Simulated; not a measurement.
Gas-phase electronic energies from the program, PBE0-D4/def2-TZVP geometries. CBS: MP2 limit from def2 TZ/QZ plus the TZ coupled-cluster correction, frozen cores. DFT in def2-TZVPP. B3LYP here is the variant with VWN-RPA as its local correlation; programs differ in this. HSE06 is defined as in plane-wave codes. For Ge outer-core shells are correlated without core-valence functions, which leaves a few kJ/mol of doubt a bond. Scalar relativity is left out up to krypton. Each species was taken in one conformer, which may not be the lowest.

Reaction (formal exchange of groups at a C–C bond): `CCCCC(C)(C)C` + `C[O][GeH]([F])[F]` → `CC[O][GeH]([F])[F]` + `CCCCC(C)C`

Problem. Is it downhill or uphill in electronic energy at CCSD(T)/CBS, and by how much? (Best estimate.)

Solution. The calculation gave: Nearly level: ΔE = +0.2 kcal/mol.

Problem. What do these levels give: PBE-D4, revPBE-D4, HSE06-D4, BHLYP-D4, BLYP, B3LYP, r2SCAN0, HF/def2-SVP, HF/def2-TZVPP, CCSD(T)/def2-TZVPP, MP2/def2-QZVPP, CCSD/CBS(def2)? (Estimate.)

Solution. The program gave: PBE-D4 -0.9, revPBE-D4 0.1, HSE06-D4 -1.0, BHLYP-D4 -1.1, BLYP -3.5, B3LYP -3.0, r2SCAN0 -1.3, HF/def2-SVP -3.1, HF/def2-TZVPP -3.6, CCSD(T)/def2-TZVPP 0.3, MP2/def2-QZVPP 1.0, CCSD/CBS(def2) -0.4 kcal/mol.

Largest T1 diagnostic among the species: 0.012.

Leaving LDA and LC-ωPBE aside and taking each functional with its dispersion term where it has one, the values, not all of them listed here, spread over 1.6 kcal/mol, from B2PLYP to revPBE-D4. LDA lies +2.3 kcal/mol from PBE without D4. The D4 term adds +2.2 kcal/mol with B3LYP and +1.2 kcal/mol with PBE0; it sums over pairs of atoms, weighted by their polarisabilities, and B3LYP, whose exchange is more repulsive, gets the larger term.

Wall times of runs on species here (9 to 26 atoms): revPBE-D4/def2-TZVPP single point (4 runs), 2.5 to 15 s each on 2 to 6 threads, plus one NVIDIA H100 GPU for 3 of the runs; PBE0-D4/def2-TZVP vibrational analysis (2 runs), 2.6 to 3.4 min each on 2 to 4 threads, plus one NVIDIA H100 GPU for one of the runs. The processor was Arm Neoverse N1 (where recorded). Some hosts and some GPUs were shared, and the program was a development build.
